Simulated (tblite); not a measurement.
Record of a relaxation.

C5H11GaO2.
Atom-mapped SMILES: `[CH3:1][O:2][Ga:3]([O:4][CH3:5])[CH:6]1[CH2:7][CH2:8]1` (hydrogens: H9, H10, H11 on C1; H12, H13, H14 on C5; H15 on C6; H16, H17 on C7; H18, H19 on C8)

Computed with GFN2-xTB (tblite), gas phase: L-BFGS steps from a force-field or distance-geometry start until the largest atomic force falls under 0.01 eV/Å. 6 of its 148 geometries are shown.

Step 0: E = -695.9683 eV, largest atomic force 2.534 eV/Å
```
atom  x, y, z in Å  |  force x, y, z in eV/Å
C1      1.368    2.371    0.724   -0.975   0.839   0.416
O2      1.463    1.028    1.011   -0.525  -1.802  -1.140
Ga3     0.327   -0.077   -0.276    1.937  -0.959   1.323
O4      1.164   -1.863   -0.333   -1.206   1.447  -0.070
C5      2.370   -1.370   -0.829    1.544  -0.063  -0.029
C6     -1.550    0.124    0.043   -1.565   0.898   0.572
C7     -2.078   -1.254    0.405    0.468  -0.049   0.328
C8     -2.852   -0.349   -0.496   -1.326  -0.343  -0.085
H9      1.570    2.554   -0.340    0.020   0.511   0.217
H10     2.063    2.915    1.377    0.028  -0.013  -0.217
H11     0.324    2.695    0.998    0.685   0.344  -0.453
H12     3.129   -2.180   -0.821   -0.381   0.240  -0.247
H13     2.232   -0.947   -1.843    0.413  -0.289  -0.108
H14     2.784   -0.548   -0.200    0.029  -0.358  -0.164
H15    -1.642    0.942    0.790    0.055  -0.578  -0.169
H16    -1.582   -2.108   -0.093   -0.223   0.430   0.639
H17    -2.306   -1.339    1.483   -0.273  -0.416  -0.913
H18    -3.817   -0.001   -0.045    1.073   0.232  -0.527
H19    -2.978   -0.584   -1.564    0.222  -0.069   0.626
```

Step 29: E = -697.8178 eV, largest atomic force 0.188 eV/Å
```
atom  x, y, z in Å  |  force x, y, z in eV/Å
C1      1.393    2.666    0.693   -0.003   0.027  -0.010
O2      1.410    1.310    0.306   -0.112   0.042  -0.004
Ga3     0.302   -0.035   -0.040   -0.001   0.139   0.028
O4      1.214   -1.365   -0.752   -0.028  -0.086  -0.007
C5      2.605   -1.478   -1.001    0.045  -0.024  -0.007
C6     -1.678   -0.077    0.453   -0.095   0.000   0.032
C7     -2.412   -1.379    0.599    0.088  -0.024   0.074
C8     -2.792   -0.446   -0.493    0.010   0.092  -0.049
H9      1.687    3.287   -0.160    0.002  -0.002   0.055
H10     2.111    2.811    1.508   -0.055  -0.008  -0.032
H11     0.400    2.985    1.030    0.088   0.005   0.012
H12     2.890   -2.520   -0.822    0.001   0.026  -0.017
H13     2.832   -1.212   -2.037   -0.066  -0.051  -0.024
H14     3.197   -0.829   -0.349   -0.049  -0.009   0.023
H15    -1.891    0.691    1.195   -0.030  -0.017  -0.063
H16    -1.893   -2.289    0.340    0.044  -0.095  -0.031
H17    -3.089   -1.475    1.435    0.008  -0.072   0.038
H18    -3.744    0.058   -0.399    0.072   0.173   0.019
H19    -2.550   -0.693   -1.515    0.082  -0.116  -0.038
```

Step 59: E = -697.8810 eV, largest atomic force 0.123 eV/Å
```
atom  x, y, z in Å  |  force x, y, z in eV/Å
C1      1.431    2.826    0.755    0.019   0.062   0.039
O2      1.337    1.508    0.273   -0.029  -0.019   0.010
Ga3     0.293    0.098    0.114    0.029   0.016   0.005
O4      1.119   -1.307   -0.543    0.016  -0.021  -0.040
C5      2.418   -1.570   -1.038    0.008  -0.016  -0.048
C6     -1.681   -0.088    0.523   -0.022   0.056  -0.064
C7     -2.323   -1.440    0.573    0.028  -0.017   0.038
C8     -2.630   -0.527   -0.563    0.014   0.027   0.047
H9      1.779    3.482   -0.046    0.017  -0.003  -0.091
H10     2.158    2.853    1.569    0.031   0.038   0.083
H11     0.476    3.211    1.121   -0.014  -0.037   0.010
H12     2.683   -2.597   -0.771    0.003   0.009   0.069
H13     2.419   -1.485   -2.129    0.029   0.036   0.002
H14     3.168   -0.885   -0.626   -0.103  -0.054  -0.039
H15    -2.041    0.677    1.207   -0.034  -0.070   0.000
H16    -1.704   -2.303    0.376    0.060  -0.024  -0.053
H17    -3.079   -1.619    1.322   -0.052   0.032   0.037
H18    -3.603   -0.053   -0.587    0.015  -0.009  -0.052
H19    -2.231   -0.772   -1.539   -0.017  -0.007   0.048
```

Step 88: E = -697.9022 eV, largest atomic force 0.026 eV/Å
```
atom  x, y, z in Å  |  force x, y, z in eV/Å
C1      1.480    2.912    0.825   -0.002   0.002   0.005
O2      1.362    1.565    0.427    0.005   0.000  -0.010
Ga3     0.285    0.195    0.180   -0.013   0.008   0.004
O4      1.015   -1.211   -0.578    0.005  -0.007   0.005
C5      2.270   -1.617   -1.081    0.005   0.001  -0.004
C6     -1.695   -0.068    0.525    0.008  -0.006   0.009
C7     -2.236   -1.467    0.560    0.012   0.009   0.008
C8     -2.542   -0.588   -0.603   -0.009  -0.011  -0.001
H9      1.833    3.505   -0.024    0.006   0.000   0.005
H10     2.208    2.982    1.638    0.002  -0.005   0.002
H11     0.529    3.326    1.168   -0.001  -0.002   0.007
H12     2.519   -2.595   -0.657   -0.007   0.004   0.003
H13     2.211   -1.703   -2.170    0.010  -0.006   0.002
H14     3.063   -0.910   -0.825   -0.006   0.008  -0.008
H15    -2.146    0.661    1.191   -0.004  -0.003  -0.020
H16    -1.541   -2.279    0.397   -0.006  -0.005   0.008
H17    -3.022   -1.689    1.269    0.018   0.006   0.001
H18    -3.542   -0.191   -0.707   -0.023   0.012  -0.004
H19    -2.060   -0.820   -1.542    0.001  -0.005  -0.011
```

Step 118: E = -697.9075 eV, largest atomic force 0.027 eV/Å
```
atom  x, y, z in Å  |  force x, y, z in eV/Å
C1      1.511    2.899    0.876    0.000  -0.003   0.003
O2      1.355    1.585    0.388    0.008   0.018   0.009
Ga3     0.262    0.237    0.101    0.008  -0.008  -0.013
O4      0.989   -1.178   -0.646    0.022  -0.003  -0.002
C5      2.258   -1.602   -1.097    0.021  -0.009  -0.015
C6     -1.714   -0.036    0.451   -0.019  -0.013  -0.003
C7     -2.217   -1.443    0.594    0.000   0.007  -0.007
C8     -2.569   -0.653   -0.620   -0.006   0.005   0.000
H9      1.888    3.538    0.072   -0.002  -0.019   0.011
H10     2.234    2.893    1.697    0.000  -0.005  -0.015
H11     0.570    3.317    1.243   -0.005  -0.001  -0.005
H12     2.542   -2.514   -0.562   -0.017   0.015  -0.002
H13     2.203   -1.819   -2.169   -0.007   0.009   0.016
H14     3.026   -0.843   -0.930   -0.007   0.001  -0.005
H15    -2.174    0.727    1.070   -0.011   0.008   0.017
H16    -1.504   -2.246    0.471   -0.014   0.006   0.000
H17    -2.983   -1.638    1.332    0.008   0.010  -0.002
H18    -3.580   -0.282   -0.724    0.010  -0.009  -0.006
H19    -2.105   -0.933   -1.555    0.010  -0.011   0.017
```

Step 147: E = -697.9104 eV, largest atomic force 0.009 eV/Å
```
atom  x, y, z in Å  |  force x, y, z in eV/Å
C1      1.532    2.865    0.921   -0.002  -0.004   0.000
O2      1.355    1.563    0.410   -0.001  -0.003  -0.002
Ga3     0.250    0.234    0.085    0.007   0.005   0.002
O4      0.984   -1.166   -0.686    0.000   0.002   0.000
C5      2.260   -1.559   -1.147   -0.002  -0.001  -0.005
C6     -1.734   -0.016    0.409    0.005  -0.002  -0.004
C7     -2.253   -1.402    0.658    0.000   0.001   0.000
C8     -2.550   -0.724   -0.634   -0.003  -0.001  -0.001
H9      1.923    3.509    0.129   -0.003   0.000   0.004
H10     2.253    2.831    1.743    0.002  -0.002  -0.001
H11     0.598    3.293    1.292   -0.001   0.003  -0.003
H12     2.603   -2.418   -0.564   -0.001  -0.001  -0.001
H13     2.181   -1.847   -2.199    0.000   0.002   0.002
H14     2.994   -0.754   -1.055   -0.002  -0.001   0.005
H15    -2.213    0.799    0.944    0.001   0.000   0.001
H16    -1.547   -2.220    0.638   -0.002   0.006   0.001
H17    -3.048   -1.521    1.382    0.001  -0.001  -0.001
H18    -3.553   -0.364   -0.819    0.002  -0.006  -0.002
H19    -2.043   -1.093   -1.516   -0.001   0.001   0.005
```

Problem. Summarise the path.

Solution. The energy falls by 44.78 kcal/mol from step 0 to step 147; nine tenths of that is first reached at step 21. It falls at every step. The largest force goes from 2.534 to 0.009 eV/Å. Among the bonds O2–Ga3 changes most, from 2.042 to 1.759 Å; the atoms move by 0.728 Å rms after alignment.

Problem. Follow the three bonds and two angles with the largest change from start to end.

Solution. 
```json
{"step": "0", "E above end (kcal/mol)": "44.78", "largest force (eV/Å)": "2.534", "O2–Ga3 (Å)": "2.042", "Ga3–O4 (Å)": "1.973", "Ga3–C6 (Å)": "1.915", "Ga3–O4–C5 (°)": "93.3", "C1–O2–Ga3 (°)": "111.0"}
{"step": "6", "E above end (kcal/mol)": "21.81", "largest force (eV/Å)": "1.051", "O2–Ga3 (Å)": "1.746", "Ga3–O4 (Å)": "1.764", "Ga3–C6 (Å)": "1.945", "Ga3–O4–C5 (°)": "106.6", "C1–O2–Ga3 (°)": "125.3"}
{"step": "13", "E above end (kcal/mol)": "11.66", "largest force (eV/Å)": "0.720", "O2–Ga3 (Å)": "1.749", "Ga3–O4 (Å)": "1.765", "Ga3–C6 (Å)": "2.040", "Ga3–O4–C5 (°)": "118.9", "C1–O2–Ga3 (°)": "134.0"}
{"step": "19", "E above end (kcal/mol)": "5.27", "largest force (eV/Å)": "0.335", "O2–Ga3 (Å)": "1.797", "Ga3–O4 (Å)": "1.798", "Ga3–C6 (Å)": "2.065", "Ga3–O4–C5 (°)": "127.2", "C1–O2–Ga3 (°)": "134.0"}
{"step": "26", "E above end (kcal/mol)": "2.53", "largest force (eV/Å)": "0.257", "O2–Ga3 (Å)": "1.761", "Ga3–O4 (Å)": "1.779", "Ga3–C6 (Å)": "2.048", "Ga3–O4–C5 (°)": "129.2", "C1–O2–Ga3 (°)": "140.2"}
{"step": "32", "E above end (kcal/mol)": "1.73", "largest force (eV/Å)": "0.170", "O2–Ga3 (Å)": "1.770", "Ga3–O4 (Å)": "1.762", "Ga3–C6 (Å)": "2.028", "Ga3–O4–C5 (°)": "129.1", "C1–O2–Ga3 (°)": "143.0"}
{"step": "38", "E above end (kcal/mol)": "1.55", "largest force (eV/Å)": "0.074", "O2–Ga3 (Å)": "1.763", "Ga3–O4 (Å)": "1.765", "Ga3–C6 (Å)": "2.029", "Ga3–O4–C5 (°)": "129.7", "C1–O2–Ga3 (°)": "144.5"}
{"step": "45", "E above end (kcal/mol)": "1.36", "largest force (eV/Å)": "0.127", "O2–Ga3 (Å)": "1.763", "Ga3–O4 (Å)": "1.777", "Ga3–C6 (Å)": "2.034", "Ga3–O4–C5 (°)": "129.2", "C1–O2–Ga3 (°)": "145.7"}
{"step": "51", "E above end (kcal/mol)": "1.00", "largest force (eV/Å)": "0.158", "O2–Ga3 (Å)": "1.759", "Ga3–O4 (Å)": "1.762", "Ga3–C6 (Å)": "2.024", "Ga3–O4–C5 (°)": "132.7", "C1–O2–Ga3 (°)": "147.5"}
{"step": "58", "E above end (kcal/mol)": "0.73", "largest force (eV/Å)": "0.126", "O2–Ga3 (Å)": "1.760", "Ga3–O4 (Å)": "1.760", "Ga3–C6 (Å)": "2.024", "Ga3–O4–C5 (°)": "134.8", "C1–O2–Ga3 (°)": "145.4"}
{"step": "64", "E above end (kcal/mol)": "0.47", "largest force (eV/Å)": "0.087", "O2–Ga3 (Å)": "1.763", "Ga3–O4 (Å)": "1.755", "Ga3–C6 (Å)": "2.027", "Ga3–O4–C5 (°)": "136.7", "C1–O2–Ga3 (°)": "144.6"}
{"step": "70", "E above end (kcal/mol)": "0.31", "largest force (eV/Å)": "0.055", "O2–Ga3 (Å)": "1.768", "Ga3–O4 (Å)": "1.757", "Ga3–C6 (Å)": "2.033", "Ga3–O4–C5 (°)": "137.6", "C1–O2–Ga3 (°)": "144.3"}
{"step": "77", "E above end (kcal/mol)": "0.22", "largest force (eV/Å)": "0.046", "O2–Ga3 (Å)": "1.764", "Ga3–O4 (Å)": "1.760", "Ga3–C6 (Å)": "2.027", "Ga3–O4–C5 (°)": "137.6", "C1–O2–Ga3 (°)": "145.5"}
{"step": "83", "E above end (kcal/mol)": "0.20", "largest force (eV/Å)": "0.030", "O2–Ga3 (Å)": "1.760", "Ga3–O4 (Å)": "1.758", "Ga3–C6 (Å)": "2.024", "Ga3–O4–C5 (°)": "138.4", "C1–O2–Ga3 (°)": "146.4"}
{"step": "89", "E above end (kcal/mol)": "0.19", "largest force (eV/Å)": "0.028", "O2–Ga3 (Å)": "1.759", "Ga3–O4 (Å)": "1.756", "Ga3–C6 (Å)": "2.026", "Ga3–O4–C5 (°)": "139.0", "C1–O2–Ga3 (°)": "146.7"}
{"step": "96", "E above end (kcal/mol)": "0.15", "largest force (eV/Å)": "0.040", "O2–Ga3 (Å)": "1.758", "Ga3–O4 (Å)": "1.756", "Ga3–C6 (Å)": "2.027", "Ga3–O4–C5 (°)": "140.1", "C1–O2–Ga3 (°)": "147.0"}
{"step": "102", "E above end (kcal/mol)": "0.09", "largest force (eV/Å)": "0.031", "O2–Ga3 (Å)": "1.758", "Ga3–O4 (Å)": "1.755", "Ga3–C6 (Å)": "2.025", "Ga3–O4–C5 (°)": "139.6", "C1–O2–Ga3 (°)": "147.5"}
{"step": "109", "E above end (kcal/mol)": "0.08", "largest force (eV/Å)": "0.013", "O2–Ga3 (Å)": "1.759", "Ga3–O4 (Å)": "1.757", "Ga3–C6 (Å)": "2.027", "Ga3–O4–C5 (°)": "139.1", "C1–O2–Ga3 (°)": "147.4"}
{"step": "115", "E above end (kcal/mol)": "0.07", "largest force (eV/Å)": "0.016", "O2–Ga3 (Å)": "1.760", "Ga3–O4 (Å)": "1.757", "Ga3–C6 (Å)": "2.026", "Ga3–O4–C5 (°)": "139.0", "C1–O2–Ga3 (°)": "147.3"}
{"step": "121", "E above end (kcal/mol)": "0.05", "largest force (eV/Å)": "0.031", "O2–Ga3 (Å)": "1.761", "Ga3–O4 (Å)": "1.759", "Ga3–C6 (Å)": "2.026", "Ga3–O4–C5 (°)": "138.2", "C1–O2–Ga3 (°)": "146.8"}
{"step": "128", "E above end (kcal/mol)": "0.02", "largest force (eV/Å)": "0.013", "O2–Ga3 (Å)": "1.760", "Ga3–O4 (Å)": "1.759", "Ga3–C6 (Å)": "2.025", "Ga3–O4–C5 (°)": "137.5", "C1–O2–Ga3 (°)": "146.4"}
{"step": "134", "E above end (kcal/mol)": "0.01", "largest force (eV/Å)": "0.017", "O2–Ga3 (Å)": "1.759", "Ga3–O4 (Å)": "1.758", "Ga3–C6 (Å)": "2.026", "Ga3–O4–C5 (°)": "137.3", "C1–O2–Ga3 (°)": "146.5"}
{"step": "141", "E above end (kcal/mol)": "0.01", "largest force (eV/Å)": "0.018", "O2–Ga3 (Å)": "1.759", "Ga3–O4 (Å)": "1.759", "Ga3–C6 (Å)": "2.025", "Ga3–O4–C5 (°)": "137.3", "C1–O2–Ga3 (°)": "146.8"}
{"step": "147", "E above end (kcal/mol)": "0.00", "largest force (eV/Å)": "0.009", "O2–Ga3 (Å)": "1.759", "Ga3–O4 (Å)": "1.759", "Ga3–C6 (Å)": "2.026", "Ga3–O4–C5 (°)": "137.9", "C1–O2–Ga3 (°)": "147.6"}
```

What follows is the cost of the whole relaxation. The run took 1.8 s of wall time on one thread of an Arm Neoverse N1, no GPU, shared host.
